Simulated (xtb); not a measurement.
xtb input (GFN2-xTB):

```bash
xtb mol.xyz --gfn 2 --sp --chrg 0 --uhf 2
```
mol.xyz:
```
18

C     -1.44308944     2.07253183    -0.95552131
O     -1.40194510     0.71107832    -0.54906114
Si    -0.08705323    -0.03974390     0.04616801
S      0.62881648     0.78567592     1.88172065
O      1.10689274     0.15327149    -1.04982015
C      2.41630997    -0.39089803    -0.94715266
O     -0.49666692    -1.58872700     0.32623866
C     -1.25760588    -2.39465249    -0.56920671
H     -1.16405568     2.73291856    -0.13024069
H     -2.46358661     2.29913126    -1.26198183
H     -0.76823992     2.24682313    -1.79640463
H     -0.33239242     0.20975146     2.62286853
H      2.94224687     0.01063587    -0.07775949
H      2.38272907    -1.48003147    -0.86454524
H      2.96246274    -0.11915587    -1.84967158
H     -0.72064836    -2.54909057    -1.50868610
H     -2.22265790    -1.93232573    -0.78430346
H     -1.41810964    -3.35992690    -0.09073315
```

End of the output:

```
         :::::::::::::::::::::::::::::::::::::::::::::::::::::
         ::                     SUMMARY                     ::
         :::::::::::::::::::::::::::::::::::::::::::::::::::::
         :: total energy             -28.614510235186 Eh    ::
         :: gradient norm              0.108736650770 Eh/a0 ::
         :: HOMO-LUMO gap              1.141188774689 eV    ::
         ::.................................................::
         :: SCC energy               -28.841096218461 Eh    ::
         :: -> isotropic ES            0.076836939350 Eh    ::
         :: -> anisotropic ES         -0.004219641936 Eh    ::
         :: -> anisotropic XC          0.008912486375 Eh    ::
         :: -> dispersion             -0.013342857427 Eh    ::
         :: repulsion energy           0.226585983275 Eh    ::
         :: add. restraining           0.000000000000 Eh    ::
         :: total charge               0.000000000352 e     ::
         :::::::::::::::::::::::::::::::::::::::::::::::::::::

           -------------------------------------------------
          |                Property Printout                |
           -------------------------------------------------

    * Orbital Energies and Occupations

         #    Occupation            Energy/Eh            Energy/eV
      -------------------------------------------------------------
         1        2.0000           -0.8202094             -22.3190
       ...           ...                  ...                  ...
        14        2.0000           -0.5334428             -14.5157
        15        2.0000           -0.5282466             -14.3743
        16        2.0000           -0.5256398             -14.3034
        17        2.0000           -0.4807335             -13.0814
        18        2.0000           -0.4740717             -12.9001
        19        2.0000           -0.4619407             -12.5700
        20        2.0000           -0.4527403             -12.3197
        21        2.0000           -0.4460853             -12.1386
        22        2.0000           -0.4381281             -11.9221
        23        1.9996           -0.4299453             -11.6994
        24        1.8248           -0.4239727             -11.5369
        25        1.1756           -0.4210317             -11.4569
        26        1.0000           -0.1736805              -4.7261 (HOMO)
        27                         -0.1317426              -3.5849 (LUMO)
        28                         -0.1170944              -3.1863
        29                         -0.1065369              -2.8990
        30                         -0.0574714              -1.5639
        31                         -0.0237714              -0.6469
        32                         -0.0132281              -0.3600
        33                          0.0030029               0.0817
        34                          0.0269829               0.7342
        35                          0.0709486               1.9306
        36                          0.0909644               2.4753
        37                          0.1206793               3.2839
       ...                                ...                  ...
        52                          0.8249671              22.4485
      -------------------------------------------------------------
                  HL-Gap            0.0419379 Eh            1.1412 eV
             Fermi-level           -0.2876062 Eh           -7.8262 eV

     #   Z          covCN         q      C6AA      α(0)
     1   6 C        3.693     0.033    20.196     6.430
     2   8 O        1.619    -0.346    19.842     6.012
     3  14 Si       3.392     0.655   103.488    20.067
     4  16 S        1.798    -0.224   150.613    20.656
     5   8 O        1.618    -0.341    19.757     5.999
     6   6 C        3.685     0.031    20.254     6.443
     7   8 O        1.618    -0.367    20.237     6.072
     8   6 C        3.694     0.029    20.265     6.441
     9   1 H        0.924     0.046     2.365     2.405
    10   1 H        0.925     0.065     2.146     2.291
    11   1 H        0.924     0.056     2.250     2.346
    12   1 H        0.922     0.052     2.296     2.370
    13   1 H        0.924     0.057     2.233     2.337
    14   1 H        0.924     0.046     2.371     2.408
    15   1 H        0.925     0.066     2.127     2.281
    16   1 H        0.924     0.036     2.497     2.471
    17   1 H        0.924     0.048     2.344     2.394
    18   1 H        0.925     0.058     2.227     2.334

 Mol. C6AA /au·bohr⁶  :       4085.204480
 Mol. C8AA /au·bohr⁸  :     125192.496682
 Mol. α(0) /au        :        101.755764

Wiberg/Mayer (AO) data.
largest (>0.10) Wiberg bond orders for each atom

 ---------------------------------------------------------------------------
     #   Z sym  total        # sym  WBO       # sym  WBO       # sym  WBO
 ---------------------------------------------------------------------------
     1   6 C    3.930 --    11 H    0.984     2 O    0.982     9 H    0.981
                            10 H    0.978
     2   8 O    2.253 --     3 Si   1.101     1 C    0.982
     3  14 Si   4.189 --     7 O    1.111     5 O    1.108     2 O    1.101
                             4 S    0.799
     4  16 S    1.879 --    12 H    0.885     3 Si   0.799
     5   8 O    2.243 --     3 Si   1.108     6 C    0.980
     6   6 C    3.928 --    14 H    0.985     5 O    0.980    15 H    0.976
                            13 H    0.976
     7   8 O    2.238 --     3 Si   1.111     8 C    0.949
     8   6 C    3.940 --    16 H    0.986    17 H    0.985    18 H    0.981
Note: The following floating-point exceptions are signalling: IEEE_UNDERFLOW_FLAG IEEE_DENORMAL
normal termination of xtb
                             7 O    0.949
     9   1 H    0.993 --     1 C    0.981
    10   1 H    0.994 --     1 C    0.978
    11   1 H    0.996 --     1 C    0.984
    12   1 H    0.969 --     4 S    0.885
    13   1 H    0.990 --     6 C    0.976
    14   1 H    0.998 --     6 C    0.985
    15   1 H    0.990 --     6 C    0.976
    16   1 H    0.997 --     8 C    0.986
    17   1 H    0.995 --     8 C    0.985
    18   1 H    0.995 --     8 C    0.981
 ---------------------------------------------------------------------------

Topologies differ in total number of bonds
Writing topology from bond orders to xtbtopo.mol

molecular dipole:
                 x           y           z       tot (Debye)
 q only:        0.128       0.051      -0.673
   full:       -0.182      -0.208      -0.976       2.578
molecular quadrupole (traceless):
                xx          xy          yy          xz          yz          zz
 q only:        2.631      -2.151       2.521      -0.980      -0.341      -5.152
  q+dip:        2.889      -3.886       2.000      -4.347      -2.722      -4.889
   full:        2.756      -4.502       3.045      -3.313      -1.987      -5.801

           -------------------------------------------------
          | TOTAL ENERGY              -28.614510235186 Eh   |
          | GRADIENT NORM               0.108736650770 Eh/α |
          | HOMO-LUMO GAP               1.141188774689 eV   |
           -------------------------------------------------

------------------------------------------------------------------------
------------------------------------------------------------------------
 total:
 SCF:
```
